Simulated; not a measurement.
`NC[SiH](O)Br` + NH₃ → `N[SiH](O)Br` + CH₃NH₂  (ligand exchange at the Si–C bond)

Gas-phase electronic energies from the program, PBE0-D4/def2-TZVP geometries. CCSD(T)/CBS adds triple-zeta CCSD(T) − MP2 to the extrapolated MP2 energy (def2 sets, frozen cores). This one scheme is used for every species. Functionals use def2-TZVPP. For Br outer-core shells are correlated without core-valence functions, which leaves a few kJ/mol of doubt a bond. Scalar relativity is left out up to krypton. Each species was taken in one conformer, which may not be the lowest.

CCSD(T)/CBS gives -0.72 eV.

Question: Another level gave -0.72 eV. Which?
A. r2SCAN/def2-TZVPP
B. PBE-D4/def2-TZVPP
C. B2PLYP/def2-TZVPP
D. PBE0-D4/def2-TZVPP

Answer: A. r2SCAN -0.72, PBE-D4 -0.61, B2PLYP -0.77, PBE0-D4 -0.67 eV.

Largest T1 diagnostic among the species: 0.009.

The D4 term adds +0.06 eV with B3LYP and +0.04 eV with PBE0; it sums over pairs of atoms, weighted by their polarisabilities, and B3LYP, whose exchange is more repulsive, gets the larger term. From PBE to PBE0 (25 % exact exchange), in def2-TZVPP and without D4, ΔE moves by −0.06 eV. In def2-TZVPP, CCSD(T) changes the Hartree–Fock value by +0.20 eV (the triples alone add +0.03 eV) and MP2 changes it by +0.18 eV.

B3LYP here is the variant with VWN-RPA as its local correlation; programs differ in this.

CCSD(T)/CBS has its own doubt, a few kJ/mol and more with outer-core shells, so smaller differences from it don't rank the levels.

Wall times of runs on species here (4 to 11 atoms): PBE-D4/def2-TZVPP single point (4 runs), 1.1 to 4.7 s each; PBE0-D4/def2-TZVP vibrational analysis (3 runs), 7.5 to 53 s each. They ran on 2 to 4 threads of AMD EPYC 7R13 or Intel Xeon Platinum 8581C (where recorded). Some hosts were shared, and the program was a development build.
